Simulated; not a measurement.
Relaxation of CH3AlO (drawn as O[CH2][Al]). Method: PBE/def2-TZVP, restricted.

Input:
```yaml
crystal:
  periodic: [false, false, false]
  atoms:
    - { symbol: C, position_ang: [-0.2293, -0.2701, -0.0039] }
    - { symbol: O, position_ang: [1.072, 0.0371, -0.4186] }
    - { symbol: Al, position_ang: [-1.4524, 1.276, -0.3393] }
    - { symbol: H, position_ang: [-0.5997, -1.1367, -0.5892] }
    - { symbol: H, position_ang: [-0.2458, -0.5407, 1.0753] }
    - { symbol: H, position_ang: [1.4552, 0.6343, 0.2757] }
basis:
  gaussian: { orbitals: def2-TZVP }
hamiltonian:
  xc: pbe
magnetization:
  spin_polarized: false
relax:
  f_tol: 0.004
  max_steps: 150
  escape_saddle: false
```

Output:

```
[...]
the calculation of the forces begins
reference -9722.44107040 eV, -357.2931192298 hartree; 15, 15 occupied and 102, 102 virtual orbitals, 722 factors
relax step   4: F+E_penalty+E_count = -9722.44103659 eV  Δ(F+E_penalty+E_count) = -5.478e-2 eV  max|allowed force component| = 8.771e-1 eV/Å  Δτ_max = 0.1951 Å  (37 SCF iters, accepted)
these checks for a lower state are left out or cut short: starts, cluster_reference, orbital_swaps, neighbouring_geometries, increment
integrals: 0.03 GiB planned
722 factors; their error is unknown
mean field: 0.29 GiB planned
mean field -9722.50999759 eV, -357.2956522575 hartree, gradient 1.9e-5 eV, S^2 0.000000; 0 other end points of the search recorded, 0 dependent functions left out
the calculation of the forces begins
reference -9722.51003101 eV, -357.2956534855 hartree; 15, 15 occupied and 102, 102 virtual orbitals, 722 factors
relax step   5: F+E_penalty+E_count = -9722.50999759 eV  Δ(F+E_penalty+E_count) = -6.896e-2 eV  max|allowed force component| = 7.171e-1 eV/Å  Δτ_max = 0.1026 Å  (30 SCF iters, accepted)
these checks for a lower state are left out or cut short: starts, cluster_reference, orbital_swaps, neighbouring_geometries, increment
integrals: 0.03 GiB planned
722 factors; their error is unknown
mean field: 0.29 GiB planned
mean field -9722.51111612 eV, -357.2956933628 hartree, gradient 1.2e-5 eV, S^2 0.000000; 0 other end points of the search recorded, 0 dependent functions left out
the calculation of the forces begins
reference -9722.51114895 eV, -357.2956945692 hartree; 15, 15 occupied and 102, 102 virtual orbitals, 722 factors
relax step   6: F+E_penalty+E_count = -9722.51111612 eV  Δ(F+E_penalty+E_count) = -1.119e-3 eV  max|allowed force component| = 1.865e0 eV/Å  Δτ_max = 0.1918 Å  (35 SCF iters, accepted)
these checks for a lower state are left out or cut short: starts, cluster_reference, orbital_swaps, neighbouring_geometries, increment
integrals: 0.03 GiB planned
722 factors; their error is unknown
mean field: 0.29 GiB planned
mean field evaluation 64: about -9722.5831 eV, gradient 5.5e-3 eV
mean field -9722.58306068 eV, -357.2983372767 hartree, gradient 1.7e-5 eV, S^2 0.000000; 0 other end points of the search recorded, 0 dependent functions left out
the calculation of the forces begins
reference -9722.58309361 eV, -357.2983384866 hartree; 15, 15 occupied and 102, 102 virtual orbitals, 722 factors
relax step   7: F+E_penalty+E_count = -9722.58306068 eV  Δ(F+E_penalty+E_count) = -7.194e-2 eV  max|allowed force component| = 2.994e-1 eV/Å  Δτ_max = 0.0681 Å  (30 SCF iters, accepted)
these checks for a lower state are left out or cut short: starts, cluster_reference, orbital_swaps, neighbouring_geometries, increment
integrals: 0.03 GiB planned
722 factors; their error is unknown
mean field: 0.29 GiB planned
mean field -9722.55155149 eV, -357.2971793352 hartree, gradient 1.3e-5 eV, S^2 0.000000; 0 other end points of the search recorded, 0 dependent functions left out
the calculation of the forces begins
reference -9722.55158456 eV, -357.2971805505 hartree; 15, 15 occupied and 102, 102 virtual orbitals, 722 factors
relax step   8: F+E_penalty+E_count = -9722.55155149 eV  Δ(F+E_penalty+E_count) = +3.151e-2 eV  max|allowed force component| = 8.273e-1 eV/Å  Δτ_max = 0.0948 Å  (31 SCF iters, rejected (line search))
these checks for a lower state are left out or cut short: starts, cluster_reference, orbital_swaps, neighbouring_geometries, increment
integrals: 0.03 GiB planned
722 factors; their error is unknown
mean field: 0.29 GiB planned
mean field -9722.59476207 eV, -357.2987672945 hartree, gradient 1.1e-5 eV, S^2 0.000000; 0 other end points of the search recorded, 0 dependent functions left out
the calculation of the forces begins
reference -9722.59479497 eV, -357.2987685038 hartree; 15, 15 occupied and 102, 102 virtual orbitals, 722 factors
relax step   9: F+E_penalty+E_count = -9722.59476207 eV  Δ(F+E_penalty+E_count) = -1.170e-2 eV  max|allowed force component| = 1.382e-1 eV/Å  Δτ_max = 0.0462 Å  (31 SCF iters, accepted)
these checks for a lower state are left out or cut short: starts, cluster_reference, orbital_swaps, neighbouring_geometries, increment
integrals: 0.03 GiB planned
722 factors; their error is unknown
mean field: 0.29 GiB planned
mean field -9722.59555528 eV, -357.2987964447 hartree, gradient 1.1e-5 eV, S^2 0.000000; 0 other end points of the search recorded, 0 dependent functions left out
the calculation of the forces begins
reference -9722.59558820 eV, -357.2987976545 hartree; 15, 15 occupied and 102, 102 virtual orbitals, 722 factors
relax step  10: F+E_penalty+E_count = -9722.59555528 eV  Δ(F+E_penalty+E_count) = -7.932e-4 eV  max|allowed force component| = 5.504e-2 eV/Å  Δτ_max = 0.0095 Å  (33 SCF iters, accepted)
these checks for a lower state are left out or cut short: starts, cluster_reference, orbital_swaps, neighbouring_geometries, increment
integrals: 0.03 GiB planned
722 factors; their error is unknown
mean field: 0.29 GiB planned
mean field -9722.59646170 eV, -357.2988297548 hartree, gradient 1.1e-5 eV, S^2 0.000000; 0 other end points of the search recorded, 0 dependent functions left out
the calculation of the forces begins
reference -9722.59649466 eV, -357.2988309662 hartree; 15, 15 occupied and 102, 102 virtual orbitals, 722 factors
relax step  11: F+E_penalty+E_count = -9722.59646170 eV  Δ(F+E_penalty+E_count) = -9.064e-4 eV  max|allowed force component| = 6.221e-2 eV/Å  Δτ_max = 0.0232 Å  (32 SCF iters, accepted)
these checks for a lower state are left out or cut short: starts, cluster_reference, orbital_swaps, neighbouring_geometries, increment
integrals: 0.03 GiB planned
722 factors; their error is unknown
mean field: 0.29 GiB planned
mean field evaluation 96: about -9722.6140 eV, gradient 8.1e-3 eV
mean field -9722.59680397 eV, -357.2988423331 hartree, gradient 1.1e-5 eV, S^2 0.000000; 0 other end points of the search recorded, 0 dependent functions left out
the calculation of the forces begins
reference -9722.59683697 eV, -357.2988435458 hartree; 15, 15 occupied and 102, 102 virtual orbitals, 722 factors
relax step  12: F+E_penalty+E_count = -9722.59680397 eV  Δ(F+E_penalty+E_count) = -3.423e-4 eV  max|allowed force component| = 1.687e-2 eV/Å  Δτ_max = 0.0204 Å  (32 SCF iters, accepted)
these checks for a lower state are left out or cut short: starts, cluster_reference, orbital_swaps, neighbouring_geometries, increment
integrals: 0.03 GiB planned
722 factors; their error is unknown
mean field: 0.29 GiB planned
mean field -9722.59684256 eV, -357.2988437512 hartree, gradient 1.1e-5 eV, S^2 0.000000; 0 other end points of the search recorded, 0 dependent functions left out
the calculation of the forces begins
reference -9722.59687557 eV, -357.2988449644 hartree; 15, 15 occupied and 102, 102 virtual orbitals, 722 factors
relax step  13: F+E_penalty+E_count = -9722.59684256 eV  Δ(F+E_penalty+E_count) = -3.859e-5 eV  max|allowed force component| = 5.207e-3 eV/Å  Δτ_max = 0.0041 Å  (33 SCF iters, accepted)
these checks for a lower state are left out or cut short: starts, cluster_reference, orbital_swaps, neighbouring_geometries, increment
integrals: 0.03 GiB planned
722 factors; their error is unknown
mean field: 0.29 GiB planned
mean field -9722.59684539 eV, -357.2988438551 hartree, gradient 1.1e-5 eV, S^2 0.000000; 0 other end points of the search recorded, 0 dependent functions left out
the calculation of the forces begins
reference -9722.59687840 eV, -357.2988450682 hartree; 15, 15 occupied and 102, 102 virtual orbitals, 722 factors
relax step  14: F+E_penalty+E_count = -9722.59684539 eV  Δ(F+E_penalty+E_count) = -2.827e-6 eV  max|allowed force component| = 1.446e-3 eV/Å  Δτ_max = 0.0007 Å  (33 SCF iters, accepted)
integrals: 0.03 GiB planned
722 factors; their error is unknown
mean field: 0.29 GiB planned
mean field evaluation 128: about -9722.6131 eV, gradient 7.1e-1 eV
mean field -9722.59684539 eV, -357.2988438551 hartree, gradient 1.1e-5 eV, S^2 0.000000; 1 other end points of the search recorded, 0 dependent functions left out
the calculation of the forces begins
reference -9722.59687840 eV, -357.2988450682 hartree; 15, 15 occupied and 102, 102 virtual orbitals, 722 factors
Total energy: -9722.59687840 eV, -357.2988450682 hartree
Atom 0 at    -0.405289    -0.416576     0.072935 Å, force    -0.001446    -0.000069     0.000586 eV/Å
Atom 1 at     0.730516     0.435901    -0.456889 Å, force     0.001179    -0.000300     0.001179 eV/Å
Atom 2 at    -1.099489     1.429933    -0.425956 Å, force     0.000160     0.000104    -0.000129 eV/Å
Atom 3 at    -0.430697    -1.334785    -0.526234 Å, force     0.000974     0.000595    -0.000076 eV/Å
Atom 4 at    -0.229885    -0.655746     1.131378 Å, force     0.000183    -0.000234    -0.000124 eV/Å
Atom 5 at     1.434844     0.541173     0.204767 Å, force    -0.001050    -0.000095    -0.001435 eV/Å
Dipole moment:     0.328464    -0.237347     0.274156 e Å
```

Vibrations at the relaxed geometry, end of the output:

```
mean field -9722.59677488 eV, -357.2988412642 hartree, gradient 3.0e-6 eV, S^2 0.000000; 0 other end points of the search recorded, 0 dependent functions left out
the calculation of the forces begins
reference -9722.59680891 eV, -357.2988425148 hartree; 15, 15 occupied and 102, 102 virtual orbitals, 722 factors
Total energy: -9722.59687833 eV, -357.2988450657 hartree
Atom 0 at    -0.405289    -0.416576     0.072935 Å, force    -0.001461    -0.000082     0.000601 eV/Å
Atom 1 at     0.730516     0.435901    -0.456889 Å, force     0.001210    -0.000305     0.001145 eV/Å
Atom 2 at    -1.099489     1.429933    -0.425956 Å, force     0.000148     0.000121    -0.000122 eV/Å
Atom 3 at    -0.430697    -1.334785    -0.526234 Å, force     0.000988     0.000591    -0.000089 eV/Å
Atom 4 at    -0.229885    -0.655746     1.131378 Å, force     0.000164    -0.000237    -0.000101 eV/Å
Atom 5 at     1.434844     0.541173     0.204767 Å, force    -0.001050    -0.000088    -0.001434 eV/Å
Dipole moment:     0.328463    -0.237346     0.274160 e Å
Vibrations: 244.20 306.21 475.95 531.81 795.51 973.25 1083.99 1195.50 1396.91 2989.63 3068.04 3699.27 cm⁻¹, zero-point energy 1.039005 eV
```

Outcome: it rearranges (formed O2–Al3); minimum. Another start of this set ends 46.2 kcal/mol lower at this level (C[O][Al]; C3v). Bonds are judged by distance (1.2 times the sum of covalent radii, 1.32 for bridging hydrogen, 1.5 where pieces are held stiffly; atoms across a flat four-ring of two O, N, S or halogen bridges, and doubly bridged s-block atoms, are not joined). Atom labels in these lines count from 1, the log counts from 0.
